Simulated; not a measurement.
Two isomers of C3H9BO: A = `BC(O)CC`, B = `CCB(C)O`.

Computed with an electronic-structure code on PBE0-D4/def2-TZVP structures; ΔE is electronic, products minus reactants. CCSD(T)/CBS adds triple-zeta CCSD(T) − MP2 to the extrapolated MP2 energy (def2 sets, frozen cores). Functionals use def2-TZVPP. B3LYP here is the variant with VWN-RPA as its local correlation; programs differ in this. Each species was taken in one conformer, which may not be the lowest. Close contacts that the SMILES don't draw, and that count in the energies: O···B 1.67 Å in `BC(O)CC`.

A:

Z-matrix (Å, degrees):
```
B
O 1 1.668
C 1 1.552 2 56.1
H 1 1.199 2 110.3 3 112.2
H 1 1.196 2 109.4 3 -112.9
H 2 0.963 1 108.6 3 -101.4
C 3 1.495 1 125.0 2 -98.1
H 3 1.090 1 119.8 2 98.4
C 7 1.520 3 114.3 1 145.1
H 7 1.096 3 106.4 1 -92.9
H 7 1.094 3 108.7 1 20.9
H 9 1.094 7 111.2 3 59.5
H 9 1.093 7 110.8 3 -60.6
H 9 1.092 7 111.4 3 179.6
```

B:

Z-matrix (Å, degrees):
```
C
C 1 1.523
H 1 1.095 2 111.6
H 1 1.095 2 111.7 3 -120.5
H 1 1.092 2 112.2 3 119.9
B 2 1.580 1 116.7 3 60.3
H 2 1.099 1 110.0 3 -177.3
H 2 1.098 1 110.3 3 -63.3
O 6 1.363 2 121.0 1 3.8
C 6 1.569 2 122.0 1 -175.3
H 9 0.962 6 112.7 2 -1.0
H 10 1.097 6 109.0 2 78.9
H 10 1.093 6 112.5 2 -38.3
H 10 1.092 6 112.7 2 -162.2
```

Q: Which isomer does CCSD(T)/CBS put lower? Give the gap. (Estimate.)

A: the program gave: B, by 64.9 kcal/mol.

Q: Give E(B) − E(A) in kcal/mol with B3LYP, HF/def2-TZVPP, B2PLYP, CCSD/def2-TZVPP, ωB97M-V, B3LYP-D4, PBE-D4. (Estimate.)

A: the program gave: B3LYP -65.8, HF/def2-TZVPP -69.4, B2PLYP -65.5, CCSD/def2-TZVPP -65.3, ωB97M-V -64.5, B3LYP-D4 -65.5, PBE-D4 -62.6. None reverses the order clearly.

Largest T1 diagnostic: 0.011.

In def2-TZVPP, CCSD(T) changes the Hartree–Fock value by +5.1 kcal/mol (the triples alone add +1.0 kcal/mol) and MP2 changes it by +4.5 kcal/mol. From PBE to PBE0 (25 % exact exchange), in def2-TZVPP and without D4, E(B) − E(A) moves by −1.7 kcal/mol.

Wall-clock times of runs on species here (14 atoms): PBE-D4/def2-TZVPP single point (2 runs), 2.7 to 3 s each; PBE0-D4/def2-TZVPP single point (2 runs), 3 to 3.3 s each; B97M-V/def2-TZVPP single point, 9.5 s; wB97M-V/def2-TZVPP single point (2 runs), 12 to 14 s each; PBE0-D4/def2-TZVP vibrational analysis, 3.1 min; CCSD(T)/def2-TZVPP single point (2 runs), 4.1 to 4.6 min each. They ran on 4 threads of Arm Neoverse V1 or Arm Neoverse V2. The hosts were shared, and the program was a development build.
